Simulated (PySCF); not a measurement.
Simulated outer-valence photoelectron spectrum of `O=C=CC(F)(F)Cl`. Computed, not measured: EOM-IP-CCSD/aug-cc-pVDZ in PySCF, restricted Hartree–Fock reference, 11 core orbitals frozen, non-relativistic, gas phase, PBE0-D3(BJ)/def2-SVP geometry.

Each root has a Gaussian of 0.5 eV full width with its one-hole share as area; cross sections and vibrations are left out, and the highest printed point is 100.

ionisation energy (eV), intensity and a bar:
```
      9.4          0 
      9.6          5 #
      9.8         25 ########
     10.0         53 ################
     10.2         45 ##############
     10.4         16 #####
     10.6          2 #
     10.8          0 
     11.0          0 
     11.2          0 
     11.4          0 
     11.6          1 
     11.8         13 ####
     12.0         53 ################
     12.2        100 ##############################
     12.4         86 ##########################
     12.6         34 ##########
     12.8          6 ##
     13.0          2 #
     13.2         12 ####
     13.4         40 ############
     13.6         54 ################
     13.8         30 #########
     14.0          7 ##
     14.2          1 
     14.4          0 
     14.6          1 
     14.8          7 ##
     15.0         38 ###########
     15.2         92 ############################
     15.4         98 #############################
     15.6         49 ###############
     15.8         34 ##########
     16.0         71 #####################
     16.2         96 #############################
     16.4         63 ###################
     16.6         20 ######
     16.8          3 #
     17.0          0
```

Q: Where are the maxima, and how many lines lie under the curve?

A: 5 maxima, at 10.1, 12.3, 13.6, 15.3 and 16.2 eV, from 8 lines. At this width some lines have no maximum of their own.

Q: List the lines with their holes.

A: 
```
E (eV)  leading hole (HF orbital)  area  Koopmans (eV)
 10.07                       HOMO  0.96          10.77
 12.19                     HOMO-1  0.95          13.22
 12.34                     HOMO-2  0.95          13.34
 13.57                     HOMO-3  0.95          15.14
 15.25                     HOMO-4  0.94          16.65
 15.37                     HOMO-6  0.94          18.21
 16.09                     HOMO-5  0.93          18.01
 16.28                     HOMO-7  0.90          18.49
```

The widest gap, 2.12 eV, lies between 10.07 and 12.19 eV. Only orbitals with −ε under 21 eV, eight at most, were ionised, so the high end of the curve may lack lines.

Hardware: one thread, Arm Neoverse V1, on a shared host. Cost: 15 min wall.

Shape of the structure used: `[O:1]=[C:2]=[CH:3][C:4]([F:5])([F:6])[Cl:7]`: C2–C3–C4–F5 -125°.

One conformer stands for the species.
